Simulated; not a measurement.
The gradient vanishes at this geometry of [AlH3]+ (point group C2v).

```xyz
4

Al     0.1031     0.3113     0.3134
H      0.7014    -0.6984     1.3412
H     -0.4255     1.5311    -0.5029
H     -0.3790    -1.1442    -1.1517
```
Charge +1, spin multiplicity 2.

Problem. Minimum or saddle, according to frozen-core CCSD(T)/cc-pVDZ, unrestricted as run?

Solution. Minimum. Vibrational wavenumbers (cm⁻¹): 269, 524, 550, 624, 1979, 2068. At this point <S²> of the reference = 0.75.
